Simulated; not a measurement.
**Strength of the C–Mg bond: Mg(CH3)Br → CH3 + MgBr**

Species: Mg(CH3)Br, singlet; CH3 (methyl radical) `[CH3]`, doublet; MgBr, doublet. 

Shapes, held fixed at every level: PBE0-D4/def2-TZVP. Programs: an electronic-structure code. The zero-point and thermal change to 298 K, harmonic and unscaled (PBE0-D4/def2-TZVP), is -9.0 kJ/mol.

```csv
level,kind,ΔH(298 K) (kJ/mol),less CCSD(T)/def2-TZVPP,core time (sum over the molecules)
HF/def2-TZVPP,Hartree–Fock,+141.8,-117.5,–
PBE-D4/def2-TZVPP,GGA,+259.2,-0.1,9.8 s
B3LYP-D4/def2-TZVPP,global hybrid,+250.4,-8.9,15 s
BHLYP-D4/def2-TZVPP,global hybrid,+239.9,-19.4,12 s
wB97M-V/def2-TZVPP,range-separated hybrid,+276.1,+16.8,52 s
wB97X-V/def2-TZVPP,range-separated hybrid,+271.0,+11.7,37 s
CCSD/def2-TZVPP,coupled cluster or CI,+250.7,-8.6,–
CCSD(T)/def2-TZVPP,coupled cluster or CI,+259.3,0.0,2.8 min
```

The highest level, CCSD(T)/def2-TZVPP, gives ΔH(298 K) = +259.3 kJ/mol; the levels span +141.8 to +276.1. The column of differences is taken from that level and isn't an error. Hartree–Fock misses the correlation of the pair that is broken and comes out low. No measured value is set beside it here. Open shells run unrestricted unless RO is named. Relativity is left out for Br unless named. Correlated rows may include outer-core shells of Br, Mg, which these sets cover unevenly. Core time is wall time times threads, on shared x86 and Arm servers, and rough.

Timing: 21 timed runs behind this (inputs of 2 to 6 atoms) took 0.35 s to 1.8 min of wall time each (median 3.2 s), on 2 threads (processor not recorded). For example: PBE-D4/def2-TZVPP single point (3 runs), 0.45 to 3.2 s each; PBE0-D4/def2-TZVP vibrational analysis (3 runs), 3.1 s to 1.8 min each. Each time covers all that its run computed. The program was a development build.
